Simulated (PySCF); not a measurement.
Isomers of C5H12N2Si, mass 128.077 u with the commonest isotopes. The calculation used PBE0/pcSseg-1 in PySCF (dipole) on a GFN2-xTB geometry, gas phase. One conformer each, none proved a minimum here; rigid rotors.

Task: Order these by dipole moment, largest first.
A. `[CH2:1]=[N:2][C@@H:3]1[CH2:4][CH2:5][N:6]([SiH3:7])[CH2:8]1` with C1–N2–C3–C4 -126°, N2–C3–C4–C5 -110°, C3–C4–C5–N6 -29°, C4–C5–N6–Si7 -159°, C5–N6–C8–C3 -38°
B. `[CH3:1][SiH:2]([CH3:3])[N:4]1[CH2:5][CH2:6][CH:7]=[N:8]1` with C1–Si2–N4–C5 47°
C. `[CH3:1][CH2:2][C:3]1=[N:4][N:5]([SiH3:6])[CH2:7][CH2:8]1` with C1–C2–C3–N4 110°

Result: C (2.09 D), B (1.92 D), A (1.55 D).

Task: Order these by rotational constant A, smallest first.
A. `[CH3:1]/[C:2](=[N:3]\[NH:4][SiH3:5])[CH:6]1[CH2:7][CH2:8]1` with C2–N3–N4–Si5 -170°, C1–C2–C6–C7 147°
B. `[CH3:1][SiH:2]([CH3:3])[N:4]1[CH2:5][CH2:6][CH:7]=[N:8]1` with C1–Si2–N4–C5 47°
C. `[CH2:1]=[N:2][C@@H:3]1[CH2:4][CH2:5][N:6]([SiH3:7])[CH2:8]1` with C1–N2–C3–C4 -126°, N2–C3–C4–C5 -110°, C3–C4–C5–N6 -29°, C4–C5–N6–Si7 -159°, C5–N6–C8–C3 -38°
D. `[SiH3:1][NH:2][N:3]=[C:4]1[CH2:5][CH2:6][CH2:7][CH2:8]1` with Si1–N2–N3–C4 173°, N3–C4–C5–C6 -174°, C4–C5–C6–C7 -29°, C5–C6–C7–C8 39°, C6–C7–C8–C4 -34°
E. `[CH3:1][CH2:2][C:3]1=[N:4][N:5]([SiH3:6])[CH2:7][CH2:8]1` with C1–C2–C3–N4 110°

Result: A (2841 MHz), B (3147 MHz), E (3942 MHz), C (4527 MHz), D (5637 MHz).

Task: Order these by rotational constant B, smallest first.
A. `[CH3:1][SiH:2]([CH3:3])[N:4]1[CH2:5][CH2:6][CH:7]=[N:8]1` with C1–Si2–N4–C5 47°
B. `[CH2:1]=[N:2][C@@H:3]1[CH2:4][CH2:5][N:6]([SiH3:7])[CH2:8]1` with C1–N2–C3–C4 -126°, N2–C3–C4–C5 -110°, C3–C4–C5–N6 -29°, C4–C5–N6–Si7 -159°, C5–N6–C8–C3 -38°
C. `[SiH3:1][NH:2][N:3]=[C:4]1[CH2:5][CH2:6][CH2:7][CH2:8]1` with Si1–N2–N3–C4 173°, N3–C4–C5–C6 -174°, C4–C5–C6–C7 -29°, C5–C6–C7–C8 39°, C6–C7–C8–C4 -34°
D. `[CH3:1]/[C:2](=[N:3]\[NH:4][SiH3:5])[CH:6]1[CH2:7][CH2:8]1` with C2–N3–N4–Si5 -170°, C1–C2–C6–C7 147°

Result: C (729.7 MHz), B (898.1 MHz), D (924.2 MHz), A (1191 MHz).

```json
{"SMILES": "C[SiH](C)N1CCC=N1", "point group": "C1", "Ia (u·Å²)": "160.58", "Ib (u·Å²)": "424.21", "Ic (u·Å²)": "545.38", "κ": "-0.76", "μa (D)": "0.77", "μb (D)": "1.75", "μc (D)": "0.24"}
{"SMILES": "C/C(=N\\N[SiH3])C1CC1", "point group": "C1", "Ia (u·Å²)": "177.90", "Ib (u·Å²)": "546.82", "Ic (u·Å²)": "675.82", "κ": "-0.83", "μa (D)": "0.23", "μb (D)": "1.94", "μc (D)": "0.15"}
{"SMILES": "CCC1=NN([SiH3])CC1", "point group": "C1", "Ia (u·Å²)": "128.21", "Ib (u·Å²)": "551.18", "Ic (u·Å²)": "627.84", "κ": "-0.93", "μa (D)": "0.78", "μb (D)": "1.91", "μc (D)": "0.30"}
{"SMILES": "C=N[C@@H]1CCN([SiH3])C1", "point group": "C1", "Ia (u·Å²)": "111.64", "Ib (u·Å²)": "562.73", "Ic (u·Å²)": "634.39", "κ": "-0.95", "μa (D)": "1.13", "μb (D)": "0.05", "μc (D)": "1.06"}
{"SMILES": "[SiH3]NN=C1CCCC1", "point group": "C1", "Ia (u·Å²)": "89.65", "Ib (u·Å²)": "692.59", "Ic (u·Å²)": "758.46", "κ": "-0.97", "μa (D)": "1.17", "μb (D)": "1.71", "μc (D)": "0.00"}
```

Time and hardware: 5 timed runs behind this (PBE0/pcSseg-1 NMR shielding; inputs of 20 atoms) took 39 s to 2 min of wall time each (median 93 s), on one thread of AMD EPYC or Arm Neoverse V1 (where recorded). Some hosts were shared with other jobs, which can slow a run.
